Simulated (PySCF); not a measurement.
Static polarisabilities and like-pair C6 coefficients by linear response at CAM-B3LYP/def2-SVPD (PySCF, frozen core in the response, non-relativistic, gas phase), PBE0-D3(BJ)/def2-SVP geometries, one conformer each; atomic units unless stated. Spin–orbit coupling is left out although an atom past zinc is present.

```json
{"species": "`C#[C][GeH2][CH]=O`", "electrons": "62", "α": "67.9"}
{"species": "`CC(=S)[C@H]1C=C(C)C1`", "electrons": "68", "α": "105.0"}
{"species": "`N#Cc1[nH]c[nH+]c1F`", "electrons": "56", "α": "59.7"}
```

Question: Estimate each like-pair C6, largest first.

Answer: 
```csv
species,C6,ω̄ = 4·C6/(3α²) (eV)
`CC(=S)[C@H]1C=C(C)C1`,4127,13.6
`C#[C][GeH2][CH]=O`,1626,12.8
`N#Cc1[nH]c[nH+]c1F`,1514,15.4
```

The order is that of α. London's effective excitation energy ω̄ runs from 12.8 to 15.4 eV here.

Timing: 3 timed runs behind this (TDDFT CAM-B3LYP/def2-SVPD; inputs of 9 to 18 atoms) took 61 s to 2.3 min of wall time each, on one thread of Arm Neoverse N1 or Arm Neoverse V1 (where recorded). Some hosts were shared with other jobs.
